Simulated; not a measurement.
Program: an electronic-structure code. Geometries: PBE0-D4/def2-TZVP. ΔE: electronic, gas phase. CCSD(T)/CBS adds triple-zeta CCSD(T) − MP2 to the extrapolated MP2 energy (def2 sets, frozen cores). Functionals use def2-TZVPP. B3LYP here is the variant with VWN-RPA as its local correlation; programs differ in this. Each species was taken in one conformer, which may not be the lowest.

Reaction (ligand exchange at the Si–S bond): `Cl[SiH2]S[SiH](Cl)Cl` + `CCN` → `CCN[SiH2]Cl` + `S[SiH](Cl)Cl`

(1) Is it downhill or uphill in electronic energy at CCSD(T)/CBS, and by how much? (Best estimate.)

(2) What do these levels give: r2SCAN-D4, B3LYP-D4, ωB97X-V, ωB97M-V, B2PLYP, PBE, B3LYP, MP2/def2-TZVPP, CCSD(T)/def2-TZVPP, HF/def2-QZVPP, MP2/CBS(def2), CCSD/CBS(def2)? (Best estimate.)

Largest T1 diagnostic among the species: 0.010.

Results:

(1) The program gave: Downhill: ΔE = -0.04 eV.

(2) The program gave: r2SCAN-D4 -0.02, B3LYP-D4 -0.04, ωB97X-V -0.06, ωB97M-V -0.05, B2PLYP -0.09, PBE 0.00, B3LYP -0.12, MP2/def2-TZVPP -0.04, CCSD(T)/def2-TZVPP -0.08, HF/def2-QZVPP -0.20, MP2/CBS(def2) 0.00, CCSD/CBS(def2) -0.07 eV.

In def2-TZVPP, CCSD(T) changes the Hartree–Fock value by +0.11 eV (the triples alone add +0.03 eV) and MP2 changes it by +0.15 eV. The D4 term adds +0.08 eV with B3LYP and +0.05 eV with PBE0; it sums over pairs of atoms, weighted by their polarisabilities, and B3LYP, whose exchange is more repulsive, gets the larger term.

Wall-clock times of runs on species here (6 to 13 atoms): PBE0-D4/def2-TZVPP single point (4 runs), 1.2 to 8.5 s each on 2 to 4 threads, plus one NVIDIA H100 GPU for one of the runs; PBE0-D4/def2-TZVP vibrational analysis (3 runs), 47 s to 3 min each on 2 to 4 threads. They ran on AMD EPYC 7R13 or Intel Xeon at 2.8 GHz (where recorded). Some hosts and some GPUs were shared, and the program was a development build.
